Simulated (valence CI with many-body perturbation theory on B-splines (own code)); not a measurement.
Mc84+: what each term of the Hamiltonian does

Calculated by configuration interaction combined with many-body perturbation theory (CI+MBPT): three valence electrons over a frozen Dirac-Fock core [Ar] 3d10, a basis of 11 s, 11 p, 9 d, 7 f, 5 g, 2 h, 1 i functions for each j, with the one-electron correlation potential Σ1 (screened to all orders), the two-electron term Σ2, the three-electron term Σ3, Breit, model QED; selected single and double excitations, second order for the rest (own B-spline code, finite nucleus).

The last digits are not significant, and no measured levels were compared; by estimate large intervals hold to a few tenths of a per cent, small ones and those within an open d or f shell to about a per cent. The start configuration was taken from a lighter ion of the sequence.

Each rung adds one term. CI alone is the Dirac-Coulomb CI over the frozen core; QED comes last and gives the full result, which names the levels. Energies are above (4s^2 4p1/2) J=1/2 on the same rung, in eV.

Levels are named by their leading jj configuration (3d3/2^4 stands for four electrons in 3d with j = 3/2), which in mixed levels can hold well under half, so a name can repeat and another be missing. Letters in brackets count levels of one name in rising energy.

```csv
Level,CI alone
(4s 4p1/2^2) J=1/2,217.3
(4s^2 4p3/2) J=3/2,1143.9
(4s 4p1/2 4p3/2) J=3/2 [a],1332.7
(4s 4p1/2 4p3/2) J=5/2,1350.5
(4s 4p1/2 4p3/2) J=3/2 [b],1370.9
(4s 4p1/2 4p3/2) J=1/2,1374.3
(4s^2 4d3/2) J=3/2,1469.2
(4p1/2^2 4p3/2) J=3/2,1587.9
(4s 4p1/2 4d3/2) J=3/2 [a],1640.5
(4s 4p1/2 4d3/2) J=5/2,1658.3
(4s^2 4d5/2) J=5/2,1664.6
(4s 4p1/2 4d3/2) J=1/2,1683.1
(4s 4p1/2 4d3/2) J=3/2 [b],1688.5
(4s 4p1/2 4d5/2) J=5/2 [a],1855.0
(4s 4p1/2 4d5/2) J=7/2,1870.1
(4s 4p1/2 4d5/2) J=5/2 [b],1880.1
```

Question: What do these energies become with core correlation, Breit and QED?

Answer: (4s 4p1/2^2) J=1/2 217.9 (+0.54); (4s^2 4p3/2) J=3/2 1133.0 (-10.86); (4s 4p1/2 4p3/2) J=3/2 [a] 1323.0 (-9.70); (4s 4p1/2 4p3/2) J=5/2 1339.9 (-10.62); (4s 4p1/2 4p3/2) J=3/2 [b] 1359.8 (-11.11); (4s 4p1/2 4p3/2) J=1/2 1363.0 (-11.27); (4s^2 4d3/2) J=3/2 1454.0 (-15.19); (4p1/2^2 4p3/2) J=3/2 1577.2 (-10.70); (4s 4p1/2 4d3/2) J=3/2 [a] 1627.6 (-12.97); (4s 4p1/2 4d3/2) J=5/2 1644.4 (-13.83); (4s^2 4d5/2) J=5/2 1647.7 (-16.97); (4s 4p1/2 4d3/2) J=1/2 1668.5 (-14.52); (4s 4p1/2 4d3/2) J=3/2 [b] 1673.8 (-14.71); (4s 4p1/2 4d5/2) J=5/2 [a] 1839.3 (-15.75); (4s 4p1/2 4d5/2) J=7/2 1853.3 (-16.71); (4s 4p1/2 4d5/2) J=5/2 [b] 1863.7 (-16.45).

Question: How does the ionisation energy move along the ladder, and which term matters most?

Answer: CI alone 8447.5, + Σ1 8450.4, + Σ2 8451.0, + Σ3 8450.9, + Breit 8430.6, + QED 8428.4 eV. The largest step is Breit, -20.3 eV.

The calculation behind this needed 5.2 min (wall time) on one thread of AMD EPYC 7R43 (Zen 3). The host was shared with other jobs.
